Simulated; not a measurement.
Neutral zinc, configuration [Ar] 3d10 4s2 (the NIST ground configuration). All-electron calculation, scalar-relativistic Kohn-Sham, PBE, spin-polarised, spherical densities, point nucleus. Program: a radial shooting solver on a logarithmic mesh with Libxc functionals.

Radial electron density D(r) = 4 pi r^2 rho(r):

r (bohr)  D(r) (e/bohr)
0.00826           10.45
0.009539          12.82
0.01102           15.54
0.01272           18.59
0.01469           21.89
0.0171            25.52
0.01975           28.90
0.02281           31.97
0.02635           34.46
0.03043           36.10
0.03514           36.66
0.04058           36.09
0.04725           34.43
0.05456           32.30
0.06301           30.32
0.07277           29.25
0.08405           29.75
0.09706           32.00
0.113             35.80
0.1305            39.53
0.1507            41.86
0.1741            41.47
0.201             37.92
0.2321            32.01
0.2703            25.31
0.3121            20.77
0.3605            19.31
0.4163            20.64
0.4808            23.09
0.5552            24.58
0.6464            23.66
0.7465            20.43
0.8621            15.92
0.9956            11.37
1.15              7.641
1.328             5.014
1.534             3.358
1.785             2.319
2.062             1.709
2.381             1.270
2.75             0.9147
3.176            0.6162
3.668            0.3787
4.27             0.2009
4.931           0.09671
5.695           0.04006
6.577           0.01388
7.596          0.003905
8.772         0.0008679
10.21         0.0001333

D(r) has 3 maxima, at r = 0.0351, 0.159, 0.569 bohr, and minima at 0.0751, 0.358 bohr, inside which lie 2.10, 10.87 electrons.

The calculation behind this took 0.23 s (wall time) on one thread (processor not recorded).
